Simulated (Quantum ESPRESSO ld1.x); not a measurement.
ld1.x (Quantum ESPRESSO 7.5) input

```
 &input
    atom='Fm',
    iswitch=1,
    rel=2,
    dft='PBESOL',
    config='[Kr] 4d10 4f14 5s2 5p4',
    rel_dist='average',
    verbosity='high',
    lsmall=.true.,
    prefix='ld1',
    max_out_wfc=37,
    file_charge='ld1.rho',
 /
```

Command: `OMP_NUM_THREADS=1 ld1.x < ld1.in > ld1.out`

Standard output:

```
     Program LD1 v.7.5 starts

     --------------------------- All-electron run ----------------------------

     dirac relativistic calculation

     atomic number is100.00
     dft =PBESOL   lsd =0 sic =0 latt =0  beta=0.20 tr2=1.0E-14
     Exchange-correlation= PBESOL
                           (   1   4  10   8   0   0   0)
     mesh =2153 r(mesh) = 100.56757 a.u. xmin = -8.00 dx = 0.00800
     1 Ry =  13.60569312 eV, c = 137.03599908

     n l j   nl                  e(Ry)          e(Ha)          e(eV)
     Spin orbit split results
     1 0 0.5 1S 1( 2.00)  -10555.121031140   -5277.560515570-143609.7376258
     2 0 0.5 2S 1( 2.00)   -2100.434619386   -1050.217309693 -28577.8688563
     2 1 0.5 2P 1( 2.00)   -2032.295560343   -1016.147780172 -27650.7897293
     2 1 1.5 2P 1( 4.00)   -1601.893432985    -800.946716492 -21794.8704649
     3 0 0.5 3S 1( 2.00)    -600.955659790    -300.477829895  -8176.4182876
     3 1 0.5 3P 1( 2.00)    -570.299238041    -285.149619020  -7759.3164211
     3 1 1.5 3P 1( 4.00)    -468.624187240    -234.312093620  -6375.9568816
     4 0 0.5 4S 1( 2.00)    -214.551162015    -107.275581008  -2919.1172696
     4 1 0.5 4P 1( 2.00)    -200.438087768    -100.219043884  -2727.0991123
     4 1 1.5 4P 1( 4.00)    -172.258875999     -86.129437999  -2343.7014045
     3 2 1.5 3D 1( 4.00)    -422.342043080    -211.171021540  -5746.2562311
     3 2 2.5 3D 1( 6.00)    -402.800697684    -201.400348842  -5480.3826824
     4 2 1.5 4D 1( 4.00)    -150.521362608     -75.260681304  -2047.9474681
     4 2 2.5 4D 1( 6.00)    -145.452210665     -72.726105332  -1978.9781424
     4 3 2.5 4F 1( 6.00)    -116.938647698     -58.469323849  -1591.0313548
     4 3 3.5 4F 1( 8.00)    -115.492120497     -57.746060249  -1571.3503496
     5 0 0.5 5S 1( 2.00)    -101.245995688     -50.622997844  -1377.5219473
     5 1 0.5 5P 1( 1.33)     -95.055243761     -47.527621880  -1293.2924763
     5 1 1.5 5P 1( 2.67)     -85.936500248     -42.968250124  -1169.2256504
     Averaged results
     1 0     1S 1( 2.00)  -10555.121031140   -5277.560515570-143609.7376258
     2 0     2S 1( 2.00)   -2100.434619386   -1050.217309693 -28577.8688563
     2 1     2P 1( 6.00)   -1745.360808771    -872.680404385 -23746.8435530
     3 0     3S 1( 2.00)    -600.955659790    -300.477829895  -8176.4182876
     3 1     3P 1( 6.00)    -502.515870841    -251.257935420  -6837.0767281
     4 0     4S 1( 2.00)    -214.551162015    -107.275581008  -2919.1172696
     4 1     4P 1( 6.00)    -181.651946588     -90.825973294  -2471.5006405
     3 2     3D 1(10.00)    -410.617235842    -205.308617921  -5586.7321019
     4 2     4D 1(10.00)    -147.479871442     -73.739935721  -2006.5658727
     4 3     4F 1(14.00)    -116.112060726     -58.056030363  -1579.7850661
     5 0     5S 1( 2.00)    -101.245995688     -50.622997844  -1377.5219473
     5 1     5P 1( 4.00)     -88.976081419     -44.488040710  -1210.5812591

     final scf error:  3.2E-15 reached in  26 iterations

     Etot =  -68764.578245 Ry,  -34382.289122 Ha, -935589.749330 eV

     Ekin =   89473.081201 Ry,   44736.540600 Ha, 1217343.285584 eV
     Encl = -177022.000877 Ry,  -88511.000438 Ha,-2408507.019945 eV
     Eh   =   19803.099722 Ry,    9901.549861 Ha,  269434.897696 eV
     Exc  =   -1018.758290 Ry,    -509.379145 Ha,  -13860.912665 eV

     normalization and overlap integrals

     s(1S/1S) =  1.000000  <r> =   0.0120  <r2> =    0.0002  r(max) =   0.0069
     LC norm =  0.84396063 + SC norm =  0.15603937 =  1.00000000
     s(1S/2S) = -0.000000
     s(1S/3S) = -0.000000
     s(1S/4S) = -0.000000
     s(1S/5S) = -0.000000
     s(2S/2S) =  1.000000  <r> =   0.0494  <r2> =    0.0030  r(max) =   0.0422
     LC norm =  0.96258376 + SC norm =  0.03741624 =  1.00000000
     s(2S/3S) = -0.000000
     s(2S/4S) = -0.000000
     s(2S/5S) =  0.000000
     s(2P/2P) =  1.000000  <r> =   0.0395  <r2> =    0.0020  r(max) =   0.0302
     LC norm =  0.96246833 + SC norm =  0.03753167 =  1.00000000
     s(2P/3P) =  0.000000
     s(2P/4P) =  0.000000
     s(2P/5P) =  0.000000
     s(2P/2P) =  1.000000  <r> =   0.0509  <r2> =    0.0032  r(max) =   0.0396
     LC norm =  0.96950135 + SC norm =  0.03049865 =  1.00000000
     s(2P/3P) =  0.000000
     s(2P/4P) =  0.000000
     s(2P/5P) =  0.000000
     s(3S/3S) =  1.000000  <r> =   0.1290  <r2> =    0.0192  r(max) =   0.1204
     LC norm =  0.98698459 + SC norm =  0.01301541 =  1.00000000
     s(3S/4S) =  0.000000
     s(3S/5S) =  0.000000
     s(3P/3P) =  1.000000  <r> =   0.1206  <r2> =    0.0171  r(max) =   0.1111
     LC norm =  0.98703363 + SC norm =  0.01296637 =  1.00000000
     s(3P/4P) =  0.000000
     s(3P/5P) =  0.000000
     s(3P/3P) =  1.000000  <r> =   0.1409  <r2> =    0.0231  r(max) =   0.1304
     LC norm =  0.98911245 + SC norm =  0.01088755 =  1.00000000
     s(3P/4P) =  0.000000
     s(3P/5P) =  0.000000
     s(4S/4S) =  1.000000  <r> =   0.2767  <r2> =    0.0866  r(max) =   0.2658
     LC norm =  0.99504739 + SC norm =  0.00495261 =  1.00000000
     s(4S/5S) =  0.000000
     s(4P/4P) =  1.000000  <r> =   0.2735  <r2> =    0.0853  r(max) =   0.2615
     LC norm =  0.99515220 + SC norm =  0.00484780 =  1.00000000
     s(4P/5P) =  0.000000
     s(4P/4P) =  1.000000  <r> =   0.3109  <r2> =    0.1097  r(max) =   0.2973
     LC norm =  0.99593717 + SC norm =  0.00406283 =  1.00000000
     s(4P/5P) =  0.000000
     s(3D/3D) =  1.000000  <r> =   0.1208  <r2> =    0.0171  r(max) =   0.1001
     LC norm =  0.98921469 + SC norm =  0.01078531 =  1.00000000
     s(3D/4D) =  0.000000
     s(3D/3D) =  1.000000  <r> =   0.1267  <r2> =    0.0187  r(max) =   0.1051
     LC norm =  0.98970136 + SC norm =  0.01029864 =  1.00000000
     s(3D/4D) =  0.000000
     s(4D/4D) =  1.000000  <r> =   0.3032  <r2> =    0.1057  r(max) =   0.2833
     LC norm =  0.99614233 + SC norm =  0.00385767 =  1.00000000
     s(4D/4D) =  1.000000  <r> =   0.3136  <r2> =    0.1129  r(max) =   0.2949
     LC norm =  0.99631946 + SC norm =  0.00368054 =  1.00000000
     s(4F/4F) =  1.000000  <r> =   0.2931  <r2> =    0.0991  r(max) =   0.2434
     LC norm =  0.99664326 + SC norm =  0.00335674 =  1.00000000
     s(4F/4F) =  1.000000  <r> =   0.2979  <r2> =    0.1022  r(max) =   0.2473
     LC norm =  0.99671585 + SC norm =  0.00328415 =  1.00000000
     s(5S/5S) =  1.000000  <r> =   0.5297  <r2> =    0.3129  r(max) =   0.5246
     LC norm =  0.99799024 + SC norm =  0.00200976 =  1.00000000
     s(5P/5P) =  1.000000  <r> =   0.5383  <r2> =    0.3243  r(max) =   0.5330
     LC norm =  0.99806778 + SC norm =  0.00193222 =  1.00000000
     s(5P/5P) =  1.000000  <r> =   0.5936  <r2> =    0.3939  r(max) =   0.5915
     LC norm =  0.99829790 + SC norm =  0.00170210 =  1.00000000

     LC charge = 65.08466956 + SC charge =  0.91533044 = 66.00000000

     ------------------------ End of All-electron run ------------------------
```

Run on one thread of a shared host, so times are rough (Intel(R) Xeon(R) Processor @ 2.60GHz): 0.67 s of CPU time, 0.69 s wall, 26 iterations on 2153 mesh points.
